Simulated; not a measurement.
Reactions of `[OH][GeH]([OH])[Cl]`.

Isolated molecules relaxed with PBE0-D4/def2-TZVP; ΔE leaves out vibrations. CCSD(T)/CBS adds triple-zeta CCSD(T) − MP2 to the extrapolated MP2 energy (def2 sets, frozen cores). This one scheme is used for every species, atoms too. Open shells (•) are unrestricted, without spin–orbit coupling. Bonds to Ge are less sure, by a few kJ/mol each and by 10 to 20 or more in all where they break to atoms, as the def2 sets lack core-valence functions. Scalar relativity is left out up to krypton. Each species was taken in one conformer, which may not be the lowest.

Problem. Order these by ΔE at CCSD(T)/CBS, lowest first. (An estimate is asked.)
A. `[OH][GeH]([OH])[Cl]` + H₂ → `[OH][GeH2][OH]` + HCl
B. `[OH][GeH]([OH])[Cl]` → `[OH][Ge]([OH])[Cl]`• + H•
C. `[OH][GeH]([OH])[Cl]` + `C=C(F)CS` → `[OH][Ge]([OH])([SH])[Cl]` + `C=C(C)F`
D. `[OH][GeH]([OH])[Cl]` + `CO[SiH](C)[SiH3]` → `C[O][GeH]([OH])[Cl]` + `C[SiH](O)[SiH3]`
E. `[OH][GeH]([OH])[Cl]` + `O[SiH](O)[SiH](Cl)Cl` → `[OH][GeH]([OH])[OH]` + `O[SiH](Cl)[SiH](Cl)Cl`
F. `[OH][GeH]([OH])[Cl]` → HCl + `[OH][Ge][OH]`
G. `[OH][GeH]([OH])[Cl]` + `CCl` → `[OH][GeH]([Cl])[CH2]Cl` + H₂O
H. `[OH][GeH]([OH])[Cl]` + silanol → `[OH][GeH]([OH])[O][SiH3]` + HCl

Solution. C (-103.4 kJ/mol), D (+2.0 kJ/mol), H (+18.0 kJ/mol), E (+36.6 kJ/mol), G (+54.3 kJ/mol), A (+71.2 kJ/mol), F (+122.1 kJ/mol), B (+381.0 kJ/mol).

Largest T1 diagnostic: 0.015, for `[OH][Ge][OH]`.

Wall times of runs on species here (2 to 15 atoms): PBE0-D4/def2-TZVP relaxation (20 runs), 0.15 to 64 s each on 2 to 4 threads, plus one NVIDIA H100 GPU for 4 of the runs; PBE0-D4/def2-TZVP vibrational analysis (14 runs), 0.15 s to 3.1 min each on 2 to 4 threads. They ran on various AMD EPYC, Arm Neoverse and Intel Xeon processors (where recorded). Some hosts and some GPUs were shared, so the times are rough. The program was a development build.
